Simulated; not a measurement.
All-electron atom: Hg60+ in [Ar] 3d2.

Method: Dirac Kohn-Sham, BLYP, spin-unpolarised, spherical densities, finite nucleus; open shells fill j = l - 1/2 first; Fermi nuclear charge, rms radius 5.4648 fm; computed with a radial shooting solver on a logarithmic mesh with Libxc functionals.

Energy parts (Ry):
part                       energy
total                 -31872.4017
kinetic                37719.4034
electron-nucleus      -72965.7303
Hartree                 3798.9062
exchange-correlation    -424.9809

Orbitals (lengths in bohr, moments of r in powers of bohr; r(max) is where P^2 peaks):
orbital	occ.	eigenvalue (Ry)	r(max)	<1/r>	<r^2>	small-component weight
1s1/2	2	-6427.288	0.01022	97.51	0.0003809	9.25e-02
2s1/2	2	-1398.884	0.05918	24.19	0.005655	2.15e-02
2p1/2	2	-1358.228	0.04347	24.12	0.003988	2.16e-02
2p3/2	4	-1213.143	0.05088	19.55	0.005131	1.92e-02
3s1/2	2	-537.3285	0.1614	9.451	0.03323	8.10e-03
3p1/2	2	-521.3044	0.1498	9.368	0.02979	8.03e-03
3p3/2	4	-484.3658	0.1633	8.145	0.03470	7.39e-03
3d3/2	2	-461.4963	0.1251	8.014	0.02554	7.19e-03
3d5/2	0	-453.1024	0.1288	7.737	0.02683	7.02e-03

The highest occupied level is 3d3/2 at -6279.0 eV. The density falls to 0.001 e/bohr^3 at r = 0.55 bohr. Summed over all electrons, <r^2> = 0.3565 bohr^2, which gives a Langevin (diamagnetic) susceptibility term of -0.282 x 10^-6 cm^3/mol. For comparison, the ionisation energy in NIST's Atomic Spectra Database is 6356 eV (theoretical). In exact Kohn-Sham theory the highest level is minus the ionisation energy, but local and semilocal functionals leave it too shallow, through self-interaction and a potential that decays too fast; potentials with the right tail come closer.

Beside tabulated values, note that spin-unpolarised runs miss the spin-polarisation part of the exchange energy of open shells.

Run time: the run behind this needed 0.09 s (wall time) on one thread (processor not recorded).
